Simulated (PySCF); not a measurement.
**C₆ coefficients of unlike pairs at UHF**

Calculated with PySCF 2.14 from the dipole response of each species, C₆(A,B) = (3/π) ∫ α_A(iu) α_B(iu) du, in atomic units, from isotropic polarisabilities. For ions this is the dispersion term alone; charge-induced terms of lower order in 1/R come first.

```tsv
species	configuration	basis	relativity	α (bohr³)	C₆ (like pair)
Fe⁺	[Ar] 3d6 4s1 (6D)	aug-cc-pwCVTZ (10s9p7d4f3g)	none	36.39	190.8
Tl²⁺	[Xe] 4f14 5d10 6s1 (2S)	aug-cc-pwCVTZ-PP with ECP60MDF (8s7p6d4f1g)	core potential	14.63	89.77
At	[Xe] 4f14 5d10 6s2 6p5 (2P)	x2c-TZVPPall with one added diffuse shell each of s, p, d, f type (12s8p7d4f)	spin-free X2C	37.70	465.4
Co²⁺	[Ar] 3d7 (4F)	dyall-av2z (16s12p7d2f)	none	2.775	7.600
```

Question: Estimate C₆ for At with Fe⁺.

Answer: The integral gives 281.4. The combination rule 2 C_A C_B / (C_A α_B/α_A + C_B α_A/α_B) gives 274.5 and the geometric mean 298.0.

No spin-orbit coupling is included.

The other pairs:

```json
{"pair": "Co²⁺, Fe⁺", "C₆": "28.38"}
{"pair": "Co²⁺, Tl²⁺", "C₆": "24.94"}
{"pair": "Tl²⁺, Fe⁺", "C₆": "117.2"}
{"pair": "At, Tl²⁺", "C₆": "200.3"}
{"pair": "Co²⁺, At", "C₆": "52.35"}
```
